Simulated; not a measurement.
**Molecular dynamics of Si₄₀H₁₆CF₃**

Input:

```yaml
crystal:
  lattice:
    - [7.67918, 0.0, 0.0]
    - [0.0, 15.358359, 0.0]
    - [0.0, 0.0, 20.2555]
  atoms:
    - { symbol: H, position: [0.409392, 0.0, 0.0493693] }
    - { symbol: H, position: [0.090608, 0.0, 0.0493693] }
    - { symbol: H, position: [0.909392, 0.0, 0.0493693] }
    - { symbol: H, position: [0.590608, 0.0, 0.0493693] }
    - { symbol: H, position: [0.409392, 0.25, 0.0493693] }
    - { symbol: H, position: [0.090608, 0.25, 0.0493693] }
    - { symbol: H, position: [0.909392, 0.25, 0.0493693] }
    - { symbol: H, position: [0.590608, 0.25, 0.0493693] }
    - { symbol: H, position: [0.409392, 0.5, 0.0493693] }
    - { symbol: H, position: [0.090608, 0.5, 0.0493693] }
    - { symbol: H, position: [0.909392, 0.5, 0.0493693] }
    - { symbol: H, position: [0.590608, 0.5, 0.0493693] }
    - { symbol: H, position: [0.409392, 0.75, 0.0493693] }
    - { symbol: H, position: [0.090608, 0.75, 0.0493693] }
    - { symbol: H, position: [0.909392, 0.75, 0.0493693] }
    - { symbol: H, position: [0.590608, 0.75, 0.0493693] }
    - { symbol: Si, position: [0.25, 0.0, 0.0920984] }
    - { symbol: Si, position: [0.75, 0.0, 0.0920984] }
    - { symbol: Si, position: [0.25, 0.25, 0.0920984] }
    - { symbol: Si, position: [0.75, 0.25, 0.0920984] }
    - { symbol: Si, position: [0.25, 0.5, 0.0920984] }
    - { symbol: Si, position: [0.75, 0.5, 0.0920984] }
    - { symbol: Si, position: [0.25, 0.75, 0.0920984] }
    - { symbol: Si, position: [0.75, 0.75, 0.0920984] }
    - { symbol: Si, position: [0.25, 0.125, 0.1591173] }
    - { symbol: Si, position: [0.75, 0.125, 0.1591173] }
    - { symbol: Si, position: [0.25, 0.375, 0.1591173] }
    - { symbol: Si, position: [0.75, 0.375, 0.1591173] }
    - { symbol: Si, position: [0.25, 0.625, 0.1591173] }
    - { symbol: Si, position: [0.75, 0.625, 0.1591173] }
    - { symbol: Si, position: [0.25, 0.875, 0.1591173] }
    - { symbol: Si, position: [0.75, 0.875, 0.1591173] }
    - { symbol: Si, position: [0.0, 0.125, 0.2261361] }
    - { symbol: Si, position: [0.5, 0.125, 0.2261361] }
    - { symbol: Si, position: [0.0, 0.375, 0.2261361] }
    - { symbol: Si, position: [0.5, 0.375, 0.2261361] }
    - { symbol: Si, position: [0.0, 0.625, 0.2261361] }
    - { symbol: Si, position: [0.5, 0.625, 0.2261361] }
    - { symbol: Si, position: [0.0, 0.875, 0.2261361] }
    - { symbol: Si, position: [0.5, 0.875, 0.2261361] }
    - { symbol: Si, position: [0.0, 0.0, 0.2931549] }
    - { symbol: Si, position: [0.5, 0.0, 0.2931549] }
    - { symbol: Si, position: [0.0, 0.25, 0.2931549] }
    - { symbol: Si, position: [0.5, 0.25, 0.2931549] }
    - { symbol: Si, position: [0.0, 0.5, 0.2931549] }
    - { symbol: Si, position: [0.5, 0.5, 0.2931549] }
    - { symbol: Si, position: [0.0, 0.75, 0.2931549] }
    - { symbol: Si, position: [0.5, 0.75, 0.2931549] }
    - { symbol: Si, position: [0.25, 0.0484534, 0.358199] }
    - { symbol: Si, position: [0.75, 0.0484534, 0.358199] }
    - { symbol: Si, position: [0.25, 0.2015466, 0.3404261] }
    - { symbol: Si, position: [0.75, 0.2015466, 0.3404261] }
    - { symbol: Si, position: [0.25, 0.5484534, 0.358199] }
    - { symbol: Si, position: [0.75, 0.5484534, 0.358199] }
    - { symbol: Si, position: [0.25, 0.7015466, 0.3404261] }
    - { symbol: Si, position: [0.75, 0.7015466, 0.3404261] }
    - { symbol: C, position: [-0.0020045, 0.6331364, 0.5346546], spin: 1.0 }
    - { symbol: F, position: [-0.0885914, 0.5581374, 0.5445038] }
    - { symbol: F, position: [0.1711873, 0.6331437, 0.5445038] }
    - { symbol: F, position: [-0.0886092, 0.708128, 0.5445038] }
magnetization:
  spin_polarized: true
basis:
  ecutwfc: 420.0
kpoints:
  mp_grid: { grid: [1, 1, 1] }
hamiltonian:
  xc: pbe
  pseudopotentials: { kind: paw, paw: { folder: soft_1 } }
scf:
  occupations: { method: fermi_dirac, width: 0.05 }
  lower_state_search: "off"
md:
  timestep: 0.5
  n_steps: 260
  ensemble: nve
  initial_velocities: zero
  seed: 957094
  initial_site_velocities:
    - { site: 56, velocity: [0.0, 0.0, -0.074785] }
    - { site: 57, velocity: [0.0, 0.0, -0.074785] }
    - { site: 58, velocity: [0.0, 0.0, -0.074785] }
    - { site: 59, velocity: [0.0, 0.0, -0.074785] }
  constraints:
    - { sites: [0, 1, 2, 3, 4, 5, 6, 7, 8, 9, 10, 11, 12, 13, 14, 15, 16, 17, 18, 19, 20, 21, 22, 23] }
```

Run as:

```bash
$ dft run input.yaml --threads 4 --pin off --max-ram 10240MiB --backend cpu --events-out ev --progress --plain --runs-dir out
```

It starts from an unrelaxed structure (largest force component 3.48 eV/Å).

Output, in part (warnings, step lines):

```
md step     0: t =     0.00 fs  T =  4297.9 K  F+E_penalty+E_count = -28334.90393338 eV  E_kin = 19.999810 eV  conserved = -28314.90412309 eV  (30 SCF iters)
md step     1: t =     0.50 fs  T =  4298.9 K  F+E_penalty+E_count = -28334.90844711 eV  E_kin = 20.004322 eV  conserved = -28314.90412520 eV  (11 SCF iters)
md step     2: t =     1.00 fs  T =  4301.0 K  F+E_penalty+E_count = -28334.91811775 eV  E_kin = 20.013988 eV  conserved = -28314.90412928 eV  (11 SCF iters)
md step     3: t =     1.50 fs  T =  4304.1 K  F+E_penalty+E_count = -28334.93288234 eV  E_kin = 20.028747 eV  conserved = -28314.90413577 eV  (11 SCF iters)
md step     4: t =     2.00 fs  T =  4308.4 K  F+E_penalty+E_count = -28334.95263967 eV  E_kin = 20.048495 eV  conserved = -28314.90414485 eV  (11 SCF iters)
md step     5: t =     2.50 fs  T =  4313.7 K  F+E_penalty+E_count = -28334.97724738 eV  E_kin = 20.073091 eV  conserved = -28314.90415678 eV  (11 SCF iters)
md step     6: t =     3.00 fs  T =  4320.0 K  F+E_penalty+E_count = -28335.00651854 eV  E_kin = 20.102347 eV  conserved = -28314.90417181 eV  (11 SCF iters)
md step     7: t =     3.50 fs  T =  4327.2 K  F+E_penalty+E_count = -28335.04021840 eV  E_kin = 20.136028 eV  conserved = -28314.90419012 eV  (11 SCF iters)
[... lines left out ...]
Error: SIGTERM received: cancelled by the caller after 11 completed SCF iterations
```

The steps, from the saved trajectory:

```json
{"time (fs)": "0", "T (K)": "4298", "potential energy less start (eV)": "0.000", "conserved less start (meV/atom)": "0.00"}
{"time (fs)": "2", "T (K)": "4308", "potential energy less start (eV)": "-0.049", "conserved less start (meV/atom)": "0.00"}
{"time (fs)": "4", "T (K)": "4335", "potential energy less start (eV)": "-0.174", "conserved less start (meV/atom)": "0.00"}
{"time (fs)": "6", "T (K)": "4375", "potential energy less start (eV)": "-0.359", "conserved less start (meV/atom)": "0.00"}
{"time (fs)": "8", "T (K)": "4422", "potential energy less start (eV)": "-0.576", "conserved less start (meV/atom)": "-0.01"}
{"time (fs)": "10", "T (K)": "4468", "potential energy less start (eV)": "-0.790", "conserved less start (meV/atom)": "-0.01"}
{"time (fs)": "12", "T (K)": "4508", "potential energy less start (eV)": "-0.977", "conserved less start (meV/atom)": "-0.01"}
{"time (fs)": "14", "T (K)": "4540", "potential energy less start (eV)": "-1.126", "conserved less start (meV/atom)": "-0.01"}
{"time (fs)": "16", "T (K)": "4562", "potential energy less start (eV)": "-1.231", "conserved less start (meV/atom)": "-0.01"}
{"time (fs)": "18", "T (K)": "4568", "potential energy less start (eV)": "-1.258", "conserved less start (meV/atom)": "-0.01"}
{"time (fs)": "20", "T (K)": "4551", "potential energy less start (eV)": "-1.176", "conserved less start (meV/atom)": "-0.01"}
{"time (fs)": "22", "T (K)": "4509", "potential energy less start (eV)": "-0.983", "conserved less start (meV/atom)": "-0.01"}
{"time (fs)": "24", "T (K)": "4448", "potential energy less start (eV)": "-0.698", "conserved less start (meV/atom)": "-0.01"}
{"time (fs)": "26", "T (K)": "4372", "potential energy less start (eV)": "-0.345", "conserved less start (meV/atom)": "-0.01"}
{"time (fs)": "28", "T (K)": "4283", "potential energy less start (eV)": "0.067", "conserved less start (meV/atom)": "-0.02"}
{"time (fs)": "30", "T (K)": "4176", "potential energy less start (eV)": "0.566", "conserved less start (meV/atom)": "-0.02"}
{"time (fs)": "32", "T (K)": "4038", "potential energy less start (eV)": "1.208", "conserved less start (meV/atom)": "-0.03"}
{"time (fs)": "34", "T (K)": "3863", "potential energy less start (eV)": "2.022", "conserved less start (meV/atom)": "-0.03"}
{"time (fs)": "36", "T (K)": "3635", "potential energy less start (eV)": "3.083", "conserved less start (meV/atom)": "-0.03"}
{"time (fs)": "38", "T (K)": "3361", "potential energy less start (eV)": "4.356", "conserved less start (meV/atom)": "-0.02"}
{"time (fs)": "40", "T (K)": "3062", "potential energy less start (eV)": "5.749", "conserved less start (meV/atom)": "-0.01"}
{"time (fs)": "42", "T (K)": "2783", "potential energy less start (eV)": "7.051", "conserved less start (meV/atom)": "0.00"}
{"time (fs)": "44", "T (K)": "2551", "potential energy less start (eV)": "8.131", "conserved less start (meV/atom)": "0.02"}
{"time (fs)": "46", "T (K)": "2429", "potential energy less start (eV)": "8.701", "conserved less start (meV/atom)": "0.03"}
{"time (fs)": "48", "T (K)": "2461", "potential energy less start (eV)": "8.552", "conserved less start (meV/atom)": "0.04"}
{"time (fs)": "50", "T (K)": "2683", "potential energy less start (eV)": "7.515", "conserved less start (meV/atom)": "0.03"}
{"time (fs)": "52", "T (K)": "3065", "potential energy less start (eV)": "5.730", "conserved less start (meV/atom)": "-0.11"}
{"time (fs)": "54", "T (K)": "3444", "potential energy less start (eV)": "3.962", "conserved less start (meV/atom)": "-0.21"}
{"time (fs)": "56", "T (K)": "3562", "potential energy less start (eV)": "3.405", "conserved less start (meV/atom)": "-0.31"}
{"time (fs)": "58", "T (K)": "3187", "potential energy less start (eV)": "5.150", "conserved less start (meV/atom)": "-0.31"}
{"time (fs)": "60", "T (K)": "2667", "potential energy less start (eV)": "7.596", "conserved less start (meV/atom)": "0.14"}
{"time (fs)": "62", "T (K)": "3092", "potential energy less start (eV)": "5.604", "conserved less start (meV/atom)": "-0.14"}
{"time (fs)": "64", "T (K)": "3852", "potential energy less start (eV)": "2.052", "conserved less start (meV/atom)": "-0.35"}
{"time (fs)": "66", "T (K)": "4160", "potential energy less start (eV)": "0.630", "conserved less start (meV/atom)": "-0.22"}
{"time (fs)": "68", "T (K)": "4176", "potential energy less start (eV)": "0.561", "conserved less start (meV/atom)": "-0.13"}
{"time (fs)": "70", "T (K)": "4116", "potential energy less start (eV)": "0.842", "conserved less start (meV/atom)": "-0.10"}
```

The calculation hadn't finished when its time ran out. The conserved energy stayed within 0.37 meV per atom of its start (net change -0.098 meV per atom), so the integration is sound. The run was cut off by its time limit. A run of 0.07 ps of so small a system gives no equilibrium averages. Limits of this set-up: coarse k mesh, slab without dipole correction, a typed lattice constant that wasn't relaxed here.

Mean squared displacements from the first frame to the last: H 0.00 Å², Si 0.10 Å², C 26.24 Å², F 11.34 Å².

Last frame:

```xyz
60
Lattice="7.6792 0.0000 0.0000 0.0000 15.3584 0.0000 0.0000 0.0000 20.2555" Properties=species:S:1:pos:R:3
H 3.144 0.000 1.000
H 0.696 0.000 1.000
H 6.983 0.000 1.000
H 4.535 0.000 1.000
H 3.144 3.840 1.000
H 0.696 3.840 1.000
H 6.983 3.840 1.000
H 4.535 3.840 1.000
H 3.144 7.679 1.000
H 0.696 7.679 1.000
H 6.983 7.679 1.000
H 4.535 7.679 1.000
H 3.144 11.519 1.000
H 0.696 11.519 1.000
H 6.983 11.519 1.000
H 4.535 11.519 1.000
Si 1.920 0.000 1.865
Si 5.759 0.000 1.865
Si 1.920 3.840 1.865
Si 5.759 3.840 1.865
Si 1.920 7.679 1.865
Si 5.759 7.679 1.865
Si 1.920 11.519 1.865
Si 5.759 11.519 1.865
Si 1.919 1.914 3.180
Si 5.760 1.915 3.180
Si 1.925 5.771 3.329
Si 5.774 5.768 3.321
Si 1.964 9.578 3.127
Si 5.757 9.613 3.114
Si 1.924 13.476 3.333
Si 5.763 13.473 3.329
Si -0.001 1.930 4.459
Si 3.840 1.933 4.461
Si 0.011 5.735 4.659
Si 3.863 5.748 4.670
Si 0.080 9.524 3.495
Si 3.886 9.616 4.537
Si 0.000 13.658 4.678
Si 3.843 13.621 4.707
Si 0.001 0.142 5.915
Si 3.838 0.143 5.913
Si -0.002 3.740 5.916
Si 3.842 3.747 5.913
Si 0.017 7.725 5.574
Si 3.845 7.518 5.728
Si 0.082 11.517 5.481
Si 3.849 11.718 5.861
Si 1.920 0.720 6.971
Si 5.760 0.721 6.971
Si 1.916 2.871 6.703
Si 5.763 2.873 6.704
Si 1.961 8.199 6.608
Si 5.694 8.381 6.502
Si 2.002 10.510 6.291
Si 5.563 10.520 6.340
C -0.432 9.816 5.725
F -0.686 8.100 7.723
F 1.535 10.128 7.997
F -0.995 11.656 7.458
```

The run took 78 min on 4 threads of Intel(R) Xeon(R) Platinum 8488C (Sapphire Rapids), with other jobs on the host, peak memory 3.3 GiB.
